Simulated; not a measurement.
Values are calculated unless marked as measured or tabulated.
Correlation energies from several functionals, in hartree. Species: Ag [Kr] 4d10 5s1; Fr+ [Rn]; F6+ [He] 2s1; Ne [Ne]; H 1s1. Code: a radial shooting solver on a logarithmic mesh with Libxc functionals. Model: non-relativistic Kohn-Sham, exchange-only PBE, spin-polarised, spherical densities, point nucleus. Every spin shell is full or empty, so the densities are truly spherical. Functionals are evaluated on that one density, not self-consistently.

functional,Ag,Fr+,F6+,Ne,H
PW92,-4.4384,-9.0584,-0.23344,-0.73923,-0.021905
PZ,-4.4359,-9.0691,-0.23271,-0.73661,-0.022044
Wigner,-2.4902,-4.6561,-0.11537,-0.51443,0
Chachiyo,-4.3782,-8.9620,-0.22983,-0.72372,-0.021933
PBE,-2.4693,-5.3586,-0.057678,-0.34560,-0.0056346
PBEsol,-2.7970,-5.9913,-0.075102,-0.40707,-0.0075831
LYP,-2.3630,-4.6941,-0.079146,-0.38267,0
P86,-2.7987,-6.0217,-0.076140,-0.38400,-0.0023198
PW91,-2.6673,-5.7456,-0.072533,-0.37703,-0.0062502
AM05,-4.1298,-8.5466,-0.20438,-0.66418,-0.019126
TPSS,-2.4703,-5.3563,-0.055914,-0.34903,0
revTPSS,-2.5013,-5.4008,-0.058289,-0.35994,0
SCAN,-2.4737,-5.3805,-0.057715,-0.34362,0
B95,-2.9923,-6.6665,-0.083907,-0.38677,0
Tao-Mo,-2.3831,-5.2403,-0.040423,-0.30986,0

Timing: 5 timed runs behind this took 0.05 to 0.28 s of wall time each (median 0.09 s), on one thread of Arm Neoverse V2. The hosts were shared with other jobs.
